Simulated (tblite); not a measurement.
Parent: `[F:1][SiH2:2][NH:3][CH:4]1[CH2:5][CH2:6][CH2:7]1` with F1–Si2–N3–C4 47°, Si2–N3–C4–C5 -158°, N3–C4–C5–C6 -133°, C4–C5–C6–C7 12°, C5–C6–C7–C4 -12°, N3–C4–C7–C6 132°, C4H10FNSi.

The geometries are computed with GFN2-xTB (gas phase). One conformer each, not checked by frequencies here.

```
coordinate of the parent    value
                  F1–Si2  1.608 Å
                  Si2–N3  1.711 Å
                   N3–C4  1.435 Å
                   C4–C5  1.541 Å
                   C5–C6  1.536 Å
                   C6–C7  1.536 Å
                   C4–C7  1.545 Å
               F1–Si2–N3   105.1°
               Si2–N3–C4   124.9°
                N3–C4–C5   116.4°
                N3–C4–C7   118.2°
                C5–C4–C7    89.2°
                C4–C5–C6    89.4°
                C5–C6–C7    89.7°
                C4–C7–C6    89.2°
```

Problem. How does the shared frame change in `[NH2:1][C@@H:2]1[CH2:3][CH2:4][C@@H:5]1[NH:6][SiH2:7][F:8]` with H–N1–C2–C3 180° and 60°, C4–C5–N6–Si7 167°, C5–N6–Si7–F8 176°, N1–C2–C3–C4 -134°, C2–C3–C4–C5 12°, C3–C4–C5–N6 106°, N1–C2–C5–C4 131°, C4H11FN2Si? Atoms pair as F1 = F8, Si2 = Si7, N3 = N6, C4 = C5, C5 = C4, C6 = C3, C7 = C2 (parent first).

Solution. 
| parent | relative | value in the relative | change |
| --- | --- | --- | --- |
| F1–Si2 | F8–Si7 | 1.609 Å | +0.001 |
| Si2–N3 | Si7–N6 | 1.708 Å | -0.003 |
| N3–C4 | N6–C5 | 1.432 Å | -0.003 |
| C4–C5 | C5–C4 | 1.540 Å | -0.001 |
| C5–C6 | C4–C3 | 1.536 Å | 0.000 |
| C6–C7 | C3–C2 | 1.540 Å | +0.004 |
| C4–C7 | C5–C2 | 1.572 Å | +0.027 |
| F1–Si2–N3 | F8–Si7–N6 | 102.4° | -2.7 |
| Si2–N3–C4 | Si7–N6–C5 | 125.3° | +0.4 |
| N3–C4–C5 | N6–C5–C4 | 113.9° | -2.5 |
| N3–C4–C7 | N6–C5–C2 | 115.2° | -3.0 |
| C5–C4–C7 | C4–C5–C2 | 88.6° | -0.6 |
| C4–C5–C6 | C5–C4–C3 | 90.2° | +0.8 |
| C5–C6–C7 | C4–C3–C2 | 89.9° | +0.2 |
| C4–C7–C6 | C5–C2–C3 | 88.9° | -0.3 |

Of the parent's bonds, C4–C7 changes most (+0.027 Å). Bonds of the relative outside the shared frame: N1–C2 1.437 Å. Point group C1 → C1.

Problem. How does the shared frame change in `[CH3:1][C@@H:2]1[CH2:3][CH2:4][C@@H:5]1[NH:6][SiH2:7][F:8]` with C4–C5–N6–Si7 161°, C5–N6–Si7–F8 -49°, C1–C2–C3–C4 -105°, C2–C3–C4–C5 -12°, C3–C4–C5–N6 135°, C1–C2–C5–C4 104°, C5H12FNSi? Atoms pair as F1 = F8, Si2 = Si7, N3 = N6, C4 = C5, C5 = C4, C6 = C3, C7 = C2 (parent first).

Solution. 
| parent | relative | value in the relative | change |
| --- | --- | --- | --- |
| F1–Si2 | F8–Si7 | 1.608 Å | 0.000 |
| Si2–N3 | Si7–N6 | 1.710 Å | -0.001 |
| N3–C4 | N6–C5 | 1.434 Å | -0.001 |
| C4–C5 | C5–C4 | 1.539 Å | -0.002 |
| C5–C6 | C4–C3 | 1.536 Å | 0.000 |
| C6–C7 | C3–C2 | 1.540 Å | +0.004 |
| C4–C7 | C5–C2 | 1.556 Å | +0.011 |
| F1–Si2–N3 | F8–Si7–N6 | 105.3° | +0.2 |
| Si2–N3–C4 | Si7–N6–C5 | 124.6° | -0.3 |
| N3–C4–C5 | N6–C5–C4 | 116.7° | +0.3 |
| N3–C4–C7 | N6–C5–C2 | 119.4° | +1.2 |
| C5–C4–C7 | C4–C5–C2 | 89.3° | +0.1 |
| C4–C5–C6 | C5–C4–C3 | 89.5° | +0.1 |
| C5–C6–C7 | C4–C3–C2 | 90.0° | +0.3 |
| C4–C7–C6 | C5–C2–C3 | 88.7° | -0.5 |

Of the parent's bonds, C4–C7 changes most (+0.011 Å). Bonds of the relative outside the shared frame: C1–C2 1.519 Å. Point group C1 → C1.

Problem. How does the shared frame change in `[NH2:1][CH2:2][C@@H:3]1[CH2:4][CH2:5][C@@H:6]1[NH:7][SiH2:8][F:9]` with H–N1–C2–C3 177° and -64°, N1–C2–C3–C4 54°, C5–C6–N7–Si8 93°, C6–N7–Si8–F9 48°, C2–C3–C4–C5 -108°, C3–C4–C5–C6 -10°, C4–C5–C6–N7 131°, C2–C3–C6–C5 108°, C5H13FN2Si? Atoms pair as F1 = F9, Si2 = Si8, N3 = N7, C4 = C6, C5 = C3, C6 = C4, C7 = C5 (parent first).

Solution. 
| parent | relative | value in the relative | change |
| --- | --- | --- | --- |
| F1–Si2 | F9–Si8 | 1.612 Å | +0.004 |
| Si2–N3 | Si8–N7 | 1.705 Å | -0.006 |
| N3–C4 | N7–C6 | 1.431 Å | -0.004 |
| C4–C5 | C6–C3 | 1.552 Å | +0.011 |
| C5–C6 | C3–C4 | 1.540 Å | +0.004 |
| C6–C7 | C4–C5 | 1.535 Å | -0.001 |
| C4–C7 | C6–C5 | 1.547 Å | +0.002 |
| F1–Si2–N3 | F9–Si8–N7 | 105.7° | +0.6 |
| Si2–N3–C4 | Si8–N7–C6 | 125.0° | +0.1 |
| N3–C4–C5 | N7–C6–C3 | 116.8° | +0.4 |
| N3–C4–C7 | N7–C6–C5 | 118.1° | -0.1 |
| C5–C4–C7 | C3–C6–C5 | 89.3° | +0.1 |
| C4–C5–C6 | C6–C3–C4 | 89.1° | -0.3 |
| C5–C6–C7 | C3–C4–C5 | 90.2° | +0.5 |
| C4–C7–C6 | C6–C5–C4 | 89.5° | +0.3 |

Of the parent's bonds, C4–C5 changes most (+0.011 Å). Bonds of the relative outside the shared frame: N1–C2 1.459, C2–C3 1.527 Å. Point group C1 → C1.

Problem. How does the shared frame change in `[CH2:1]=[C:2]([CH3:3])[C@@H:4]1[CH2:5][CH2:6][C@@H:7]1[NH:8][SiH2:9][F:10]` with C1–C2–C4–C5 -7°, C6–C7–N8–Si9 103°, C7–N8–Si9–F10 50°, C2–C4–C5–C6 -133°, C4–C5–C6–C7 12°, C5–C6–C7–N8 104°, C2–C4–C7–C6 137°, C7H14FNSi? Atoms pair as F1 = F10, Si2 = Si9, N3 = N8, C4 = C7, C5 = C4, C6 = C5, C7 = C6 (parent first).

Solution. 
```csv
parent,relative,value in the relative,change
F1–Si2,F10–Si9,1.611 Å,+0.003
Si2–N3,Si9–N8,1.707 Å,-0.004
N3–C4,N8–C7,1.436 Å,+0.001
C4–C5,C7–C4,1.558 Å,+0.017
C5–C6,C4–C5,1.540 Å,+0.004
C6–C7,C5–C6,1.535 Å,-0.001
C4–C7,C7–C6,1.544 Å,-0.001
F1–Si2–N3,F10–Si9–N8,105.0°,-0.1
Si2–N3–C4,Si9–N8–C7,125.4°,+0.5
N3–C4–C5,N8–C7–C4,114.0°,-2.4
N3–C4–C7,N8–C7–C6,115.2°,-3.0
C5–C4–C7,C4–C7–C6,88.8°,-0.4
C4–C5–C6,C7–C4–C5,89.1°,-0.3
C5–C6–C7,C4–C5–C6,89.8°,+0.1
C4–C7–C6,C7–C6–C5,89.8°,+0.6
```

Of the parent's bonds, C4–C5 changes most (+0.017 Å). Bonds of the relative outside the shared frame: C1=C2 1.323, C2–C3 1.499, C2–C4 1.499 Å. Point group C1 → C1.

Cost: 5 timed runs behind this (GFN2-xTB geometry optimisation; inputs of 17 to 24 atoms) took 1.1 to 3.3 s of wall time each (median 1.3 s), on one thread of Arm Neoverse N1 or Arm Neoverse V1. The hosts were shared, so the times are rough.
